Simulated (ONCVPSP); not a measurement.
**Building the ONCV potential for radium (PBE, scalar-relativistic).**

```json
{
  "Element": "radium",
  "Generator": "ONCVPSP 4.0.1",
  "Type": "optimised norm-conserving Vanderbilt (ONCV)",
  "Functional": "PBE",
  "Relativity": "scalar-relativistic",
  "Frozen core": "[Rn]",
  "Valence charge": "2",
  "Reference configuration": "7s0.5 (charge +1.5)",
  "Partial waves": "7s: rc 3.95 bohr, ncon 4, nbas 8, qcut 1.5 1/bohr, 2 projectors, debl 3 Ha; p scattering state at 0.44 Ha: rc 3.95 bohr, ncon 4, nbas 7, qcut 2.4 1/bohr, 1 projector; d scattering state at 0.14 Ha: rc 3.30 bohr, ncon 4, nbas 7, qcut 2.7 1/bohr, 3 projectors, debl 3.8 Ha",
  "Local potential": "polynomial inside 3.30 bohr (lpopt 3, dvloc0 2 Ha)",
  "Core correction": "Teter function fitted to the true core (icmod 2), fcfact 0.5"
}
```

In the p channel the program set the typed energies aside and used 0.050 Ha. In the d channel the program set the typed energies aside and used 0.050, 3.850, 7.650 Ha.

Poles of the logarithmic derivatives, all-electron (AE) and pseudo (PS). s: poles at 0.1, 2.3 (AE) and 0.3, 2.3 (PS) Ha. p: poles at -0.9, 0.6, 2.9 (AE) and 0.5, 1.6, 3.4 (PS) Ha. d: poles at 0.1, 2.6 (AE) and 0.1, 2.6 (PS) Ha. Test radii: s 4.00, p 4.00, d 3.35 bohr.

* Cutoffs needed: 2.3 Ha and 9.0 Ha (the cutoffs (Ha) at which the residual kinetic energy of the hardest occupied pseudo-wave falls to 1 and 0.1 mHa per electron) The cutoffs count occupied waves only; projector 2 of the d channel, the hardest unoccupied one, needs 27 Ha at the loose tolerance.
* Ghost test: no bound ghost flagged; GHOST(+) flagged for s at 77.8 eV, s at 158.2 eV, s at 272.1 eV
* Largest excitation error: +160 meV (all-electron minus pseudo) for 7s1 7p1, out of 4 test configurations
* rms error of d²Exc/dni dnj: 53.06 mHa without and 16.17 mHa with the model core

Run time: the ONCVPSP run behind this took 6.7 s of wall time on one thread (processor not recorded).
